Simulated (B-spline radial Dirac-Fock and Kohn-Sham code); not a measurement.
The computed values come from a radial B-spline solver: Dirac-Fock ΔSCF + Breit + QED. Correlation energy is missing from these numbers.

Question: An atom or ion in its tabulated ground configuration has these computed binding energies (the last is its least bound level). Which is it?

```
level  binding energy (eV)
   L1              23254.1
   M5               3920.0
   N3               1270.0
   O1                494.0
   O3                359.1
   O5                241.0
 O6,7                128.1
```

Answer: Pu⁹⁺: Z = 94 with 85 electrons, [Xe] 4f14 5d10 5f3 6s2 6p2.

Question: Identify the element and charge state from the binding energies below (tabulated ground configuration; the least bound level is included).

| level | binding energy (eV) |
| --- | --- |
| 1s | 56964.3 |
| 2s | 10738.9 |
| 3s | 3416.1 |
| 3p1/2 | 3209.2 |
| 3d3/2 | 2678.6 |
| 3d5/2 | 2638.7 |
| 4p | 1413.0 |

Answer: Ho³³⁺: Z = 67 with 34 electrons, [Ar] 3d10 4s2 4p4. The hydrogen-like estimate √(E/Ry) = 64.7 for the K level lies 2.3 below Z (screening lowers it, relativity raises it); the outermost level, at 1413.0 eV, points to the charge.

Question: Identify the element and charge state from the binding energies below (tabulated ground configuration; the least bound level is included).

```
level  binding energy (eV)
    K             107293.0
   M2               5187.8
   M3               4446.0
   M4               3897.2
   N2               1629.7
   N4               1186.2
 O2,3                638.1
```

Answer: Ac²²⁺: Z = 89 with 67 electrons, [Kr] 4d10 4f14 5s2 5p5. The hydrogen-like estimate √(E/Ry) = 88.8 for the K level lies 0.2 below Z (screening lowers it, relativity raises it); the outermost level, at 638.1 eV, points to the charge.

Question: Identify the element and charge state from the binding energies below (tabulated ground configuration; the least bound level is included).

```
level  binding energy (eV)
    K             126974.2
   L1              30243.7
   L2              29513.2
   L3              25403.0
   M1              12317.9
```

Answer: Np⁸¹⁺: Z = 93 with 12 electrons, [Ne] 3s2. The hydrogen-like estimate √(E/Ry) = 96.6 for the K level lies 3.6 above Z (screening lowers it, relativity raises it); the outermost level, at 12317.9 eV, points to the charge.
